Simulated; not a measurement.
Reactions of C₂H₇AlOSn, SMILES `C=C[O][AlH][SnH3]`.

Program: an electronic-structure code. Geometries: PBE0-D4/def2-TZVP. ΔE: electronic, gas phase. CCSD(T)/CBS adds triple-zeta CCSD(T) − MP2 to the extrapolated MP2 energy (def2 sets, frozen cores). This one scheme is used for every species. Functionals use def2-TZVPP. Elements past krypton have def2 core potentials. For Sn outer-core shells are correlated without core-valence functions, which leaves a few kJ/mol of doubt a bond. One conformer a species, not always the lowest.

```csv
reaction,PBE-D4 (kJ/mol),CCSD(T)/CBS(def2) (kJ/mol)
`C=C[O][AlH][SnH3]` + `FC[SiH2]F` → `FC[SiH2][SnH3]` + `C=C[O][AlH][F]`,-40,-38
`C=C[O][AlH][SnH3]` + NH₃ → `[NH2][SnH3]` + `C=C[O][AlH2]`,67,59
`C=C[O][AlH][SnH3]` + `C[SiH2]F` → `C=C[O][AlH2]` + `C[SiH](F)[SnH3]`,26,31
`C=C[O][AlH][SnH3]` + `CC(F)Cl` → `C=C[O][AlH][F]` + `C[CH](Cl)[SnH3]`,-154,-184
`C=C[O][AlH][SnH3]` + `[OH][AlH][SiH3]` → `[OH][Al]([SiH3])[SnH3]` + `C=C[O][AlH2]`,-4,-2
`C=C[O][AlH][SnH3]` + `CC(C)[SiH3]` → `[SiH3][AlH][SnH3]` + `C=COC(C)C`,152,174
`C=C[O][AlH][SnH3]` + `[SiH3]S` → `[SiH3][S][SnH3]` + `C=C[O][AlH2]`,-15,-23
`C=C[O][AlH][SnH3]` + `C=C[SiH2]O` → `C=C[O][AlH][OH]` + `C=C[SiH2][SnH3]`,-37,-34
`C=C[O][AlH][SnH3]` + `CCC` → `[CH3][AlH][SnH3]` + `C=COCC`,148,162
`C=C[O][AlH][SnH3]` + `CNC` → `CN[CH2][SnH3]` + `C=C[O][AlH2]`,80,73
```

Largest T1 diagnostic: 0.014, for `[OH][Al]([SiH3])[SnH3]`.

Wall-clock times of runs on species here: PBE0-D4/def2-TZVP vibrational analysis (18 runs), 7.5 s to 4 min each. They ran on 2 to 4 threads of various AMD EPYC and Arm Neoverse processors (where recorded), plus one NVIDIA H100 GPU for one of the runs. Some shared hosts and GPUs; development build.
